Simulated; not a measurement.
A set of 12 reactions (ligand exchange), with CCSD(T)/CBS values in kJ/mol:

```json
{"reaction": "`COB(O)F` + HCl → `COB(O)Cl` + H–F", "ΔE": "52.1"}
{"reaction": "`N[SiH2][AlH][SiH2]S` + `N=C(F)S` → `N=C(F)S[SiH2]N` + `[AlH2][SiH2]S`", "ΔE": "-53.0"}
{"reaction": "`B[C@H]1C[Si@H]1Cl` + `C=C([SiH3])S` → `BSC(=C)[SiH3]` + `Cl[SiH]1CC1`", "ΔE": "-55.6"}
{"reaction": "`N[Si](N)([AlH2])[SiH3]` + `N=CO` → `N=C[O][AlH2]` + `N[SiH](N)[SiH3]`", "ΔE": "-135.4"}
{"reaction": "`[SiH3]N[SiH2][SeH]` + `N[SiH](Cl)Cl` → `[SiH3]N[SiH](Cl)Cl` + `N[SiH2][SeH]`", "ΔE": "0.2"}
{"reaction": "`CB[SiH2][AlH2]` + H₂S → `[AlH2][SiH2]S` + `BC`", "ΔE": "-58.0"}
{"reaction": "`FBC1(F)C=N1` + `OCS` → `FBOCS` + `FC1C=N1`", "ΔE": "-141.0"}
{"reaction": "`COCS[SiH3]` + HCl → `[SiH3]Cl` + `COCS`", "ΔE": "-34.9"}
{"reaction": "`[PH2][SnH2][SH]` + `O[AsH2]` → `PO[AsH2]` + `[SH][SnH3]`", "ΔE": "59.9"}
{"reaction": "`N[Si](F)([SiH3])Cl` + HCl → `N[Si](F)(Cl)Cl` + SiH₄", "ΔE": "-108.3"}
{"reaction": "`N=C(S)[TeH]` + PH₃ → `P[TeH]` + `N=CS`", "ΔE": "-60.0"}
{"reaction": "`[F][Al]([F])[SeH]` + `OPO` → `OP(O)[SeH]` + `[F][AlH][F]`", "ΔE": "87.1"}
```

Calculated with an electronic-structure code (gas phase, PBE0-D4/def2-TZVP geometries, no zero-point term in ΔE). CCSD(T)/CBS adds triple-zeta CCSD(T) − MP2 to the extrapolated MP2 energy (def2 sets, frozen cores). This one scheme is used for every species. Functionals use def2-TZVPP. B3LYP here is the variant with VWN-RPA as its local correlation; programs differ in this. def2 core potentials past Kr. For As, Se, Sn, Te outer-core shells are correlated without core-valence functions, which leaves a few kJ/mol of doubt a bond. Scalar relativity is left out up to krypton. Each species was taken in one conformer, which may not be the lowest. Close contacts that the SMILES don't draw, and that count in the energies: S···Al 2.50 Å in `N[SiH2][AlH][SiH2]S`.

(1) Give the mean, mean absolute and largest difference (level minus CCSD(T)/CBS, kJ/mol) for: PBE-D4, r2SCAN-D4, B3LYP-D4, ωB97X-V, ωB97M-V, PBE, r2SCAN, PBE0, HF/def2-TZVPP, MP2/def2-TZVPP, SCS-MP2/def2-TZVPP, SCS-MP2/def2-QZVPP, HF/CBS(def2), MP2/CBS(def2). (An estimate is asked.)

The largest T1 diagnostic in the set is 0.015, for `N=C[O][AlH2]` (customary mark 0.02).

CCSD(T)/CBS is a level of theory with its own doubt, and the functionals carry their triple-zeta basis error, so these figures describe this set and don't rank the functionals.

Results:

(1) The program gave:
```json
{"level": "PBE-D4", "mean": "6.4", "mean absolute": "9.8", "largest": "26.5"}
{"level": "r2SCAN-D4", "mean": "1.5", "mean absolute": "3.3", "largest": "11.2"}
{"level": "B3LYP-D4", "mean": "-0.8", "mean absolute": "2.7", "largest": "-10.4"}
{"level": "ωB97X-V", "mean": "-1.4", "mean absolute": "2.5", "largest": "-10.2"}
{"level": "ωB97M-V", "mean": "-2.2", "mean absolute": "3.3", "largest": "-8.7"}
{"level": "PBE", "mean": "5.4", "mean absolute": "8.8", "largest": "24.0"}
{"level": "r2SCAN", "mean": "1.1", "mean absolute": "3.4", "largest": "10.5"}
{"level": "PBE0", "mean": "2.8", "mean absolute": "5.8", "largest": "17.5"}
{"level": "HF/def2-TZVPP", "mean": "-10.6", "mean absolute": "17.2", "largest": "-33.1"}
{"level": "MP2/def2-TZVPP", "mean": "-2.1", "mean absolute": "3.8", "largest": "-9.2"}
{"level": "SCS-MP2/def2-TZVPP", "mean": "-3.5", "mean absolute": "5.4", "largest": "-12.1"}
{"level": "SCS-MP2/def2-QZVPP", "mean": "-4.2", "mean absolute": "5.0", "largest": "-12.1"}
{"level": "HF/CBS(def2)", "mean": "-11.2", "mean absolute": "17.7", "largest": "-34.1"}
{"level": "MP2/CBS(def2)", "mean": "-2.9", "mean absolute": "4.4", "largest": "-9.8"}
```

Wall times of runs on species here (2 to 14 atoms): PBE-D4/def2-TZVPP single point (45 runs), 0.2 to 6 s each on 2 to 4 threads; B3LYP-D4/def2-TZVPP single point (45 runs), 0.25 to 9.5 s each on 2 to 4 threads; B97M-V/def2-TZVPP single point (38 runs), 0.45 to 18 s each on 2 to 4 threads; CCSD(T)/def2-QZVPP single point (12 runs), 0.75 s to 9.2 min each on 2 threads, plus one NVIDIA H100 GPU for 5 of the runs; PBE0-D4/def2-TZVP relaxation (45 runs), 0.6 s to 2.1 min each on 2 to 4 threads, plus one NVIDIA H100 GPU for one of the runs; PBE0-D4/def2-TZVP vibrational analysis (38 runs), 1.2 s to 6.3 min each on 2 to 4 threads. They ran on various AMD EPYC, Arm Neoverse and Intel Xeon processors (where recorded). Some hosts and some GPUs were shared with other jobs. The program was a development build.
